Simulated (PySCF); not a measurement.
An excited-state job on AlMe2(fmdMe), `C[N]1C=[N](C)->[Al]1([CH3])[CH3]`.

Method: TDDFT CAM-B3LYP/def2-SVPD, vertical, gas phase, core orbitals frozen in the response (PySCF 2.14.0, density-fitted response routines). Geometry: PBE0-D3(BJ)/def2-SVP. The command runs a driver script over a list of jobs; the input below is this job's line of settings and its coordinates in Å.

Command:
```bash
OMP_NUM_THREADS=2 python probes_run.py task.json out
```

Input:
```
{"job": {"kind": "uv", "xc": "CAM-B3LYP", "basis": "def2-SVPD", "ip": false, "nstates": 15}, "charge": 0, "multiplicity": 1}
Al     0.713539    -0.010547     0.518321
C      0.513590    -0.048845     2.472306
H     -0.540205     0.031097     2.786333
H      1.064467     0.775598     2.957066
H      0.912129    -0.984669     2.901502
C      2.486300     0.012083    -0.328348
H      2.432609    -0.084190    -1.425354
H      3.130413    -0.803992     0.042071
H      3.021023     0.953231    -0.110312
N     -0.616422     1.112711    -0.406266
C     -1.057575     2.433839    -0.730286
C     -1.205537     0.014797    -0.835857
N     -0.627688    -1.099149    -0.434522
C     -1.094479    -2.406683    -0.777538
H     -1.309576     3.008288     0.177547
H     -1.954628     2.416409    -1.373689
H     -0.275485     2.999562    -1.265084
H     -2.107086     0.027680    -1.479011
H     -0.327079    -2.976261    -1.329179
H     -1.996919    -2.362439    -1.411871
H     -1.348142    -2.992529     0.122572
```

What does the run print?

```
coarse grid: 17240 points
cycle   1  E = -549.7409584112  dE =  7.988e-01  |g| = 5.581e-01  |ddm| = 8.222e+00
cycle   2  E = -549.7451076897  dE = -4.149e-03  |g| = 5.754e-01  |ddm| = 1.905e+00
cycle   3  E = -549.8209126087  dE = -7.580e-02  |g| = 5.641e-02  |ddm| = 7.905e-01
cycle   4  E = -549.8214198652  dE = -5.073e-04  |g| = 3.260e-02  |ddm| = 1.212e-01
cycle   5  E = -549.8216694017  dE = -2.495e-04  |g| = 3.076e-03  |ddm| = 4.562e-02
cycle   6  E = -549.8216719495  dE = -2.548e-06  |g| = 9.855e-04  |ddm| = 1.081e-02
final grid: 159752 points
cycle   7  E = -549.9084380101  dE = -3.442e-05  |g| = 3.687e-03  |ddm| = 7.215e-02
cycle   8  E = -549.9084385260  dE = -5.159e-07  |g| = 3.520e-03  |ddm| = 1.329e-02
cycle   9  E = -549.9084414704  dE = -2.944e-06  |g| = 3.170e-04  |ddm| = 5.054e-03
cycle  10  E = -549.9084414876  dE = -1.720e-08  |g| = 1.938e-04  |ddm| = 7.178e-04
cycle  11  E = -549.9084414953  dE = -7.712e-09  |g| = 3.697e-05  |ddm| = 3.368e-04
cycle  12  E = -549.9084414956  dE = -2.769e-10  |g| = 1.717e-05  |ddm| = 7.755e-05
converged SCF energy = -549.9084414956

Static polarisability (au): isotropic 102.798, principal 90.080 103.171 115.143

Singlet excitations
state   eV       nm        f      main configurations
  1   5.6552    219.2   0.19118   H->L+1 0.95
  2   5.9157    209.6   0.00005   H->L 0.87, H->L+3 0.08
  3   6.4055    193.6   0.00046   H->L+2 0.89
  4   6.5679    188.8   0.08004   H-1->L 0.85, H-1->L+3 0.08
  5   6.5822    188.4   0.00028   H->L+3 0.79, H->L+5 0.11
  6   6.7771    182.9   0.00796   H-2->L+1 0.88
  7   6.8889    180.0   0.08105   H-1->L+1 0.96
  8   7.1396    173.7   0.00028   H-1->L+2 0.55, H-1->L+6 0.40
  9   7.3105    169.6   0.01458   H->L+4 0.88
 10   7.3171    169.4   0.02486   H-2->L 0.68, H-1->L+4 0.23
 11   7.4780    165.8   0.01432   H->L+6 0.75, H->L+7 0.11
 12   7.4882    165.6   0.00232   H->L+7 0.75, H->L+6 0.11
 13   7.5736    163.7   0.00001   H->L+5 0.71, H-3->L+1 0.10, H->L+3 0.09
 14   7.7754    159.5   0.00007   H-3->L+1 0.82, H->L+5 0.08
 15   7.7782    159.4   0.01803   H-1->L+3 0.71, H-1->L+7 0.14, H-1->L 0.09

Triplet excitations (Tamm-Dancoff, eV): 3.8791 5.8628 6.3002 6.3241
```

The SCF starts on a coarse grid where the log names one; the energy can jump when the final grid takes over, and dE then counts from the start density on the new grid. H and L stand for HOMO and LUMO; the number after each pair is its weight.

Which computed singlet has the largest oscillator strength, and what do all of them sum to?

State 1 at 5.66 eV (219 nm), f = 0.191; the 15 states sum to 0.435.

How does the lowest singlet excitation compare with the HOMO–LUMO gap?

HOMO -7.66 eV and LUMO 0.82 eV give a gap of 8.48 eV; S1 at 5.66 eV lies 2.82 eV below it.

Summary of the converged run: HOMO -7.66 eV, LUMO 0.82 eV; lowest singlet 5.66 eV; lowest triplet 3.88 eV (Tamm–Dancoff); mean polarisability 102.8 au.

Hardware: 2 threads of an Intel Xeon Platinum 8259CL at 2.50 GHz, no GPU, shared host with 96 logical CPUs at a one-minute load of 43. Cost: 76 s wall, 2.8 min CPU (with the writing of density and orbital grids), 1.8 GiB resident at most.

One conformer stands for the species.
Labels such as C1 count atoms from 1, the log's own numbers from 0.
